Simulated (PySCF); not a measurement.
**Checking a proposed structure**

A compound C6H5Cl gives the data below (simulated from a calculation) and was assigned the structure `C#C/C=C(\Cl)C=C`.

13C{1H} NMR (computed): δ 158.1 (C), 153.6 (CH), 153.2 (CH), 145.5 (CH), 59.7 (CH), 47.6 (CH).

1H NMR (300 MHz, computed): δ 7.02 (m, 1H), 6.88 (m, 1H), 6.47 (d, 1H), 3.95 (m, 1H), 3.90 (m, 1H).

Method: PBE0/pcSseg-1 with gauge-including orbitals, coordinates at the GFN2-xTB level, in PySCF (non-relativistic Hamiltonian, one conformer, in vacuum).

Scale: 1H (σ = 31.72 ppm), 13C (σ = 186.93 ppm) vs TMS (reference shieldings calculated alike).

(1) Compare with the shifts computed for the proposed structure, pairing carbons in order of shift.

(2) Which isomer fits?

## Answers

(1) Structure with atom numbers: `[CH:1]#[C:2]/[CH:3]=[C:4](\[Cl:5])[CH:6]=[CH2:7]`. Each H is labelled by its parent atom.

```
atom  computed for proposal  given list  difference
  C4                  158.8       158.1        +0.7
  C6                  140.3       153.6       -13.3
  C7                  128.9       153.2       -24.3
  C3                  115.7       145.5       -29.8
  C1                  101.8        59.7       +42.1
  C2                   84.3        47.6       +36.7
```

The rms difference is 28.2 ppm and the largest +42.1 ppm at C1 (terminal alkyne carbon). The carbon types in order of shift don't match either: C, CH, CH2, CH, CH, C for the proposal against C, CH, CH, CH, CH, CH in the data. The proposal doesn't fit.

(2) `ClC1=C[C@@H]2C=C[C@H]12`.

- Carbon types of the structure: 1 × C, 5 × CH, which accounts for all hydrogens.
- δC 158.1: fully substituted alkene carbon; as expected for a trigonal carbon in a double bond.
- δC 153.6, 153.2, 145.5: alkene CH; the olefinic region.
- δC 59.7, 47.6: allylic sp3 CH.
- δH 7.02, 6.88, 6.47: hydrogen on an alkene CH; a vinylic proton, deshielded by the sp2 carbon and the C=C anisotropy.

The data come from this structure; uniqueness wasn't tested.

Carbons that carry Cl, above all several Cl atoms, come out too deshielded, partly because spin–orbit coupling is missing. Shifts are as computed. Against solution values, carbons near 30 ppm lie about +3 ppm off and those near 130 ppm about +5 ppm; carbons on Cl a further +6 ppm. Of 1211 compounds with measured shifts, 218 miss one by over three times the rms of a fit or turn the order of signals round; such compounds aren't used in these exercises. No couplings were computed; multiplicities are counted from neighbouring protons, with m where these are inequivalent, close in shift, in a saturated or five-membered ring or joined by F or P, and br s for small geminal =CH2 splittings.

Run times: of two timed runs behind this (PBE0/pcSseg-1 NMR shielding; inputs of 12 atoms), the shorter needed 15 s of wall time and the longer 21 s, on one thread of Arm Neoverse V1 or Intel Xeon Platinum 8259CL. The hosts were shared with other jobs, which can slow a run.
